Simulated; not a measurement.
Values are calculated unless marked as measured or tabulated.
All-electron atom: the praseodymium ion Pr3+ in [Xe] 4f2.

Code: a radial shooting solver on a logarithmic mesh with Libxc functionals. Model: Dirac Kohn-Sham, BLYP, spin-unpolarised, spherical densities, finite nucleus; open shells fill j = l - 1/2 first; Fermi nuclear charge, rms radius 4.8919 fm.

Energy parts (hartree):
| part | energy |
|---|---|
| total | -9241.5315 |
| kinetic | 9939.9669 |
| electron-nucleus | -22488.1258 |
| Hartree | 3523.1255 |
| exchange-correlation | -216.4981 |

Orbitals (lengths in bohr, moments of r in powers of bohr):
\begin{tabular}{lrrrr}
orbital & occ. & eigenvalue (hartree) & <r^2> & <r> \\ \hline
1s1/2 & 2 & -1536.468 & 0.0007896 & 0.02409 \\
2s1/2 & 2 & -248.0101 & 0.01247 & 0.1026 \\
2p1/2 & 2 & -234.4804 & 0.009130 & 0.08604 \\
2p3/2 & 4 & -216.7531 & 0.01039 & 0.09235 \\
3s1/2 & 2 & -54.39254 & 0.08470 & 0.2720 \\
3p1/2 & 2 & -48.63452 & 0.07964 & 0.2617 \\
3p3/2 & 4 & -45.12384 & 0.08709 & 0.2741 \\
3d3/2 & 4 & -35.06611 & 0.07097 & 0.2453 \\
3d5/2 & 6 & -34.30954 & 0.07307 & 0.2491 \\
4s1/2 & 2 & -11.69488 & 0.4359 & 0.6214 \\
4p1/2 & 2 & -9.53764 & 0.4642 & 0.6388 \\
4p3/2 & 4 & -8.77637 & 0.5050 & 0.6664 \\
4d3/2 & 4 & -5.22972 & 0.5971 & 0.7175 \\
4d5/2 & 6 & -5.09537 & 0.6134 & 0.7273 \\
5s1/2 & 2 & -2.39931 & 2.418 & 1.468 \\
5p1/2 & 2 & -1.79878 & 3.000 & 1.631 \\
5p3/2 & 4 & -1.68333 & 3.282 & 1.706 \\
4f5/2 & 2 & -1.09358 & 1.312 & 1.010 \\
4f7/2 & 0 & -1.07888 & 1.338 & 1.020 \\
\end{tabular}

The highest occupied level is 4f5/2 at -29.758 eV. For comparison, the ionisation energy in NIST's Atomic Spectra Database is 38.98 eV (semi-empirical). In exact Kohn-Sham theory the highest level is minus the ionisation energy, but local and semilocal functionals leave it too shallow, through self-interaction and a potential that decays too fast; potentials with the right tail come closer. Summed over all electrons, <r^2> = 37.96 bohr^2, which gives a Langevin (diamagnetic) susceptibility term of -30.1 x 10^-6 cm^3/mol. The electron density at the nucleus is 4.171e+05 e/bohr^3.

Beside tabulated values, note that spin-unpolarised runs miss the spin-polarisation part of the exchange energy of open shells.

Run time: the calculation behind this took 0.18 s of wall time on one thread (processor not recorded).
